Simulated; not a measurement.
Ionisation ladder of strontium, from Sr I to Sr XXII. Each ion is in the ground configuration listed by NIST, and IE = E(next ion) - E(this ion). Method: Dirac Kohn-Sham, exchange-only PBE, spin-unpolarised, spherical densities, finite nucleus; open shells fill j = l - 1/2 first; Fermi nuclear charge, rms radius 4.224 fm; computed with a radial shooting solver on a logarithmic mesh with Libxc functionals.

species       configuration  IE, Delta-SCF (eV)  <r> HOMO (bohr)  IE, NIST (eV)       kind  error (eV)
Sr I               [Kr] 5s2               5.324             4.45          5.695       exp.      -0.371
Sr II              [Kr] 5s1              10.677             3.96         11.030       exp.      -0.353
Sr III                 [Kr]              41.613             1.57         42.884       exp.      -1.270
Sr IV     [Ar] 3d10 4s2 4p5              55.574             1.51         56.280  semi-emp.      -0.706
Sr V      [Ar] 3d10 4s2 4p4              70.300             1.46             71  semi-emp.      -0.400
Sr VI     [Ar] 3d10 4s2 4p3              85.704             1.41             88     theory      -2.296
Sr VII    [Ar] 3d10 4s2 4p2              103.46             1.35            104     theory        -0.5
Sr VIII   [Ar] 3d10 4s2 4p1              120.27             1.32          121.2  semi-emp.        -0.9
Sr IX         [Ar] 3d10 4s2              158.92             1.20          158.3  semi-emp.        +0.6
Sr X          [Ar] 3d10 4s1              177.95             1.18          177.3       exp.        +0.7
Sr XI             [Ar] 3d10              321.97            0.487          324.1       exp.        -2.1
Sr XII             [Ar] 3d9              365.10            0.475            362     theory        +3.1
Sr XIII            [Ar] 3d8              410.00            0.463            408     theory        +2.0
Sr XIV             [Ar] 3d7              456.61            0.452            454     theory        +2.6
Sr XV              [Ar] 3d6              504.90            0.442            499     theory        +5.9
Sr XVI             [Ar] 3d5              554.83            0.433            562     theory        -7.2
Sr XVII            [Ar] 3d4              609.01            0.421            612     theory        -3.0
Sr XVIII           [Ar] 3d3              662.36            0.413            665     theory        -2.6
Sr XIX             [Ar] 3d2              717.25            0.405            722     theory        -4.7
Sr XX              [Ar] 3d1              773.65            0.397            774     theory        -0.4
Sr XXI                 [Ar]              932.52            0.434            932  semi-emp.        +0.5
Sr XXII        [Ne] 3s2 3p5              985.26            0.429            982  semi-emp.        +3.2

Reference values: NIST Atomic Spectra Database (exp. = measured, semi-emp. = semi-empirical, theory = theoretical value adopted there). Errors are taken from the NIST values before rounding. The ionisation energy per charge of the ion left behind rises most, in proportion, at Sr III ([Kr]), from 5.339 to 13.871 eV. Against the entries that are not theoretical the mean signed error is -1.3 % and the largest -6.5 %. Spin polarisation and multiplet splitting are left out, so open shells lie too high by an amount that depends on their filling.

Beside tabulated values, note that spin-unpolarised runs miss the spin-polarisation part of the exchange energy of open shells.

Time and hardware: 23 timed runs behind this took 0.06 to 0.13 s of wall time each (median 0.08 s), on one thread (processor not recorded).
